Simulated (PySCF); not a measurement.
Results of a calculation; reference values are marked as such.
# CH7GePSi

The system: CH7GePSi, a carbene (divalent C1, bonded to 1 Ge + 1 P); neutral, triplet. The structure, one conformer, was relaxed in the gas phase by PBE0-D3(BJ)/def2-SVP. No frequency run checks that it is a minimum.

Singlet and triplet of such a carbene can lie close, and which is the ground state isn't settled here.

SMILES: [SiH3]P[C][GeH3]

```xyz
11

C    -0.516    0.626   -0.129
Ge   -2.389    0.455    0.186
P     0.797    0.317   -1.248
Si    2.155   -0.851    0.161
H    -2.746   -1.030    0.408
H    -3.193    0.992   -1.016
H    -2.756    1.257    1.446
H     1.519    1.554   -1.156
H     1.492   -2.164    0.410
H     2.371   -0.138    1.454
H     3.467   -1.075   -0.520
```
Atom numbers follow the order of the file, from 1.

EPR values by unrestricted B3LYP, IGLO-III on C P Si, def2-TZVP-core on Ge, pcH-1 on H (-core: s and p functions uncontracted, three tight s functions added).

**Question.** Predict g and the largest hyperfine couplings. Where does the spin sit?

**Answer.** g = 2.0008, 2.0014, 2.0019. The zero-field splitting dominates the spectrum: D = 0.57 cm⁻¹, |E| = 0.015 cm⁻¹ (spin-spin and spin-orbit parts, DFT, rough). The spin sits on C1 (83 %, bonded to 1 Ge + 1 P) by Mulliken populations.
```csv
atom,isotope,isotropic (MHz),"dipolar, principal values (MHz)"
C1,13C,119.7,"-66.8, 27.2, 39.6"
P3,31P,39.7,"-31.2, -27.3, 58.5"
H8,1H,83.3,"-3.1, -1.7, 4.8"
Si4,29Si,-68.1,"-11.3, 5.2, 6.0"
H5,1H,47.0,"-2.5, -2.1, 4.6"
H6,1H,46.6,"-2.4, -2.1, 4.5"
```

**Question.** How do the isotropic couplings move with BHandHLYP?

**Answer.** C1 119.7 to 143.9 MHz, P3 39.7 to 8.1 MHz, H8 83.3 to 81.1 MHz, Si4 -68.1 to -65.2 MHz.

Hyperfine couplings lack scalar relativity, which matters from Cu on.

The 2 runs behind this took 6.7 min in all, one thread each of Arm Neoverse V2 on a shared host, launched as `OMP_NUM_THREADS=1 python cluster_run.py task.json out`.
